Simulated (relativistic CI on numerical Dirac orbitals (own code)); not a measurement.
# Bh⁵⁺ (6d2) in a crystal field

Calculated by Dirac-Coulomb-Breit CI, KLI orbitals optimised for each configuration, a model potential for QED, valence Slater integrals scaled by 0.65, one configuration in a parametric crystal field (own radial code).

Field parameters in Wybourne normalisation: Oh B⁴₀ = 21Dq, B⁴₄ = √(5/14) B⁴₀. The field is a parameter set, without covalency.

S is read from ⟨S²⟩ = S(S + 1).

Levels (cm⁻¹, degeneracy): 0 (2), 776 (3), 9900 (1), 12125 (3), 16600 (3), 17668 (2), 30548 (1), 32195 (1), 33907 (3), 35458 (3), 36269 (2), 39431 (3).

**Question.** Which field gives this pattern?
A. Oh, 10Dq = 32450 cm⁻¹
B. Oh, 10Dq = 26550 cm⁻¹
C. Oh, 10Dq = 41450 cm⁻¹

**Answer.** B. Oh, 10Dq = 26550 cm⁻¹, ground level with S = 0.91.
